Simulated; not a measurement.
Values are calculated unless marked as measured or tabulated.
No48+, configuration [Kr] 4d10 4f8.

Level of theory: Dirac Kohn-Sham, PBE, spin-unpolarised, spherical densities, point nucleus; open shells are shared between the two j in proportion to 2j + 1 (a radial shooting solver on a logarithmic mesh with Libxc functionals).

Energy parts (eV):
part                       energy
total                  -962077.50
kinetic                1279202.33
electron-nucleus      -2455557.16
Hartree                 227769.10
exchange-correlation    -13491.77

Orbitals (lengths in bohr, moments of r in powers of bohr):
| orbital | occ. | eigenvalue (eV) | <1/r> | small-component weight |
|---|---|---|---|---|
| 1s1/2 | 2 | -152132.1 | 151.4 | 1.64e-01 |
| 2s1/2 | 2 | -31290.18 | 39.24 | 3.95e-02 |
| 2p1/2 | 2 | -30318.10 | 39.01 | 3.96e-02 |
| 2p3/2 | 4 | -23813.03 | 25.72 | 3.18e-02 |
| 3s1/2 | 2 | -9666.197 | 14.08 | 1.38e-02 |
| 3p1/2 | 2 | -9232.546 | 13.93 | 1.38e-02 |
| 3p3/2 | 4 | -7678.907 | 10.40 | 1.15e-02 |
| 3d3/2 | 4 | -7037.029 | 10.30 | 1.14e-02 |
| 3d5/2 | 6 | -6743.130 | 9.675 | 1.09e-02 |
| 4s1/2 | 2 | -3973.232 | 6.244 | 5.58e-03 |
| 4p1/2 | 2 | -3774.137 | 6.127 | 5.48e-03 |
| 4p3/2 | 4 | -3310.115 | 4.926 | 4.67e-03 |
| 4d3/2 | 4 | -3010.496 | 4.783 | 4.47e-03 |
| 4d5/2 | 6 | -2925.177 | 4.567 | 4.29e-03 |
| 4f5/2 | 3.42857 | -2547.161 | 4.374 | 3.97e-03 |
| 4f7/2 | 4.57143 | -2521.249 | 4.293 | 3.90e-03 |
| 5s1/2 | 0 | -2118.254 | 3.289 | 2.64e-03 |
| 5p1/2 | 0 | -2025.448 | 3.216 | 2.58e-03 |
| 5p3/2 | 0 | -1847.240 | 2.750 | 2.31e-03 |

The highest occupied level is 4f7/2 at -2521.2 eV. The density falls to 0.001 e/bohr^3 at r = 0.87 bohr.

The run behind this took 0.14 s on one thread (processor not recorded).
